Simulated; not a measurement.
Results of a calculation; reference values are marked as such.
Nb V, configuration [Kr] 4d1 (the NIST ground configuration). Code: a radial shooting solver on a logarithmic mesh with Libxc functionals. Model: scalar-relativistic Kohn-Sham, r2SCAN, spin-polarised, spherical densities, finite nucleus; open shells are filled with parallel spins first (spin-orbit coupling, left out, can overturn this in heavy ions); meta-GGA in the generalised Kohn-Sham scheme; Fermi nuclear charge, rms radius 4.324 fm.

Unscreened Slater integrals over Kohn-Sham orbitals (eV). They are taken over the spin-up orbitals. Empty in this configuration: 5s.

integral,value
"F0(4d,4d)",15.382
"F2(4d,4d)",7.9087
"F4(4d,4d)",5.2331
"F0(4d,4p)",17.061
"F2(4d,4p)",8.5535
"G1(4d,4p)",10.682
"G3(4d,4p)",6.5727
"F0(4d,4s)",17.616
"G2(4d,4s)",7.7500
"F0(4d,3d)",20.554
"F2(4d,3d)",3.8319
"F4(4d,3d)",1.6640
"G0(4d,3d)",1.2730
"G2(4d,3d)",1.4186
"G4(4d,3d)",1.0638
"F0(4d,5s)",10.947
"G2(4d,5s)",2.1352
"F0(4p,4p)",19.521
"F2(4p,4p)",10.354
"F0(4p,4s)",20.402
"G1(4p,4s)",13.909
"F0(4p,3d)",25.184
"F2(4p,3d)",5.8193
"G1(4p,3d)",1.8753
"G3(4p,3d)",1.8038
"F0(4p,5s)",11.439
"G1(4p,5s)",1.0356
"F0(4s,4s)",21.438
"F0(4s,3d)",27.245
"G2(4s,3d)",2.2424
"F0(4s,5s)",11.600
"G0(4s,5s)",0.69276
"F0(3d,3d)",57.335
"F2(3d,3d)",28.177
"F4(3d,3d)",17.888
"F0(3d,5s)",12.665
"G2(3d,5s)",0.40759
"F0(5s,5s)",9.3152

Derived for the open shells (J is the average intra-shell exchange parameter used in DFT+U). 4d: Racah B = F2/49 - 5 F4/441 = 0.1021 eV, C = 35 F4/441 = 0.4153 eV, C/B = 4.07, F4/F2 = 0.662, J = (F2 + F4)/14 = 0.9387 eV.

Cost: the run behind this needed 0.24 s of wall time on one thread (processor not recorded).
